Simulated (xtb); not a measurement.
CH2F, doublet, geometry from GFN2-xTB.

Input for xtb:
```
$ xtb mol.xyz --gfn 0 --uhf 1 --etemp 3000 --json

# file mol.xyz
4

C     -0.64566325     0.05423353     0.06571365
F      0.67813264    -0.05693569    -0.03196981
H     -1.19444638    -0.85777853    -0.05263065
H     -1.03476786     1.04479852    -0.05392294
```

What does this run give for the partial charges in atom order, total energy (a free energy at this electronic temperature)?


* **partial charges in atom order**: C1 -0.06, F2 -0.20, H3 0.13, H4 0.13
* **total energy (a free energy at this electronic temperature)**: -190.7552 eV
